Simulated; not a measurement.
Trial structure: C4H6Si, drawn as C1=CC[SiH]=C1.

```xyz
11

C      1.4104     0.1769    -0.1392
Si     0.2824     1.3634    -0.3288
C     -1.2154     0.3341     0.0097
C     -0.5960    -1.0073     0.2701
C      0.7373    -1.0761     0.1921
H      2.4794     0.3030    -0.2429
H      0.4551     2.7844    -0.6630
H     -1.8805     0.2949    -0.8777
H     -1.7551     0.6995     0.9078
H     -1.1962    -1.8755     0.5091
H      1.2786    -1.9973     0.3628
```
Charge 0, spin multiplicity 1.

Problem. What does the optimisation end at, by B3LYP (VWN5)-D3(BJ)/def2-TZVP, restricted?

Solution. After 8 energy evaluations the energy has fallen by 4.97 kcal/mol and the intended bonds are there. The end point (Cs): probably a shallow saddle point (45i cm⁻¹; another run reaches a lower structure with the same bonds). The lowest imaginary mode moves mainly H7, H9, H8, H10. The symmetry of the start probably held the run here.
Pushed off the saddle, the structure relaxes by a further 0.06 kcal/mol and now the bonds are those of the previous point (now against before: sorted bond angles differing by up to 8°; C–C–Si–H torsions 156/157° against 180°). The end point (C1): minimum.

Final geometry:
Distances (Å): C1–Si2 1.744, C1–C5 1.449, C1–H6 1.080, Si2–C3 1.893, Si2–H7 1.477, C3–C4 1.498, C3–H8 1.100, C3–H9 1.091, C4–C5 1.357, C4–H10 1.082, C5–H11 1.085; angles (°): Si2–C1–C5 107.1, Si2–C1–H6 131.8, C5–C1–H6 120.8, C1–Si2–C3 95.7, C1–Si2–H7 128.1, C3–Si2–H7 125.6, Si2–C3–C4 101.8, Si2–C3–H8 104.6, Si2–C3–H9 119.1, C4–C3–H8 111.1, C4–C3–H9 113.3, H8–C3–H9 106.6, C3–C4–C5 116.4, C3–C4–H10 120.6, C5–C4–H10 122.8, C1–C5–C4 117.7, C1–C5–H11 120.9, C4–C5–H11 121.3.

Another start of this set ends 0.70 kcal/mol lower at this level (bonds 3 C–C, 6 C–H, 2 C–Si; C2v). Bonds are judged by distance (1.2 times the sum of covalent radii, 1.32 for bridging hydrogen, 1.5 where pieces are held stiffly; atoms across a flat four-ring of two O, N, S or halogen bridges, and doubly bridged s-block atoms, are not joined).
